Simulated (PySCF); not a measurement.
C₄H₁₀N, doublet, at a GFN2-xTB geometry. Base run: DF-B3LYP/6-311++G** (PySCF).

The PySCF input:
```python
from pyscf import gto, scf, dft
import numpy

mol = gto.M(
    atom='''
C     0.67820005   -0.41699441    1.29444918
C     0.02857092   -0.02960167    0.02237235
C    -0.90329571   -1.12664449   -0.49435635
C     1.05588681    0.34741539   -1.04597549
N    -0.80498467    1.17133937    0.27104294
H     0.13254030   -0.98583015    2.02430752
H     1.56583299    0.09255802    1.62075569
H    -1.63236915   -1.39634447    0.26643342
H    -1.43433206   -0.77216324   -1.37336694
H    -0.33024515   -2.01216935   -0.75474050
H     0.54531946    0.71729722   -1.93074925
H     1.72006284    1.12597566   -0.67746316
H     1.65311761   -0.51991661   -1.31316773
H    -1.51135369    0.97099308    0.97128310
H    -0.22985286    1.93517531    0.61046915
''',
    basis='6-311++g**',
    spin=1,
    verbose=4,
)
print('smallest overlap eigenvalue', numpy.linalg.eigvalsh(mol.intor('int1e_ovlp'))[0])

mf = dft.UKS(mol)
mf.xc = 'b3lyp'
mf = mf.density_fit(auxbasis='def2-universal-jkfit')
mf.kernel()
```

Each row names what was changed in the base input. In the remove_linear_dep_ rows, `lindep`, which decides whether the removal is switched on at all, was set to the same value as `threshold`, as in `scf.addons.remove_linear_dep_(mf, threshold=1e-4, lindep=1e-4)`.

| change | ΔE vs base (µEh) | basis functions | orbitals kept | dipole (D) | SCF cycles | outcome |
|---|---|---|---|---|---|---|
| base | 0.0 | 180 | 180 | 0.82 | 11 | converged |
| remove_linear_dep_ threshold = 1e-4 | - | 180 | - | - | 50 | not converged |
| remove_linear_dep_ threshold = 1e-5 | 0.0 | 180 | 180 | 0.82 | 11 | converged |
| remove_linear_dep_ threshold = 1e-3 | - | 180 | - | - | 50 | not converged |
| remove_linear_dep_ threshold = 1e-6 | 0.0 | 180 | 180 | 0.82 | 11 | converged |
| cart = on | -2538 | 185 | 185 | 0.81 | 11 | converged |
| remove_linear_dep_ threshold = 1e-8 | 0.0 | 180 | 180 | 0.82 | 11 | converged |
| remove_linear_dep_ threshold = 1e-2 | - | 180 | - | - | 50 | not converged |

Open shells are given as the SCF converged; they aren't shown to be the lowest states, and a large step between rows can be another state.
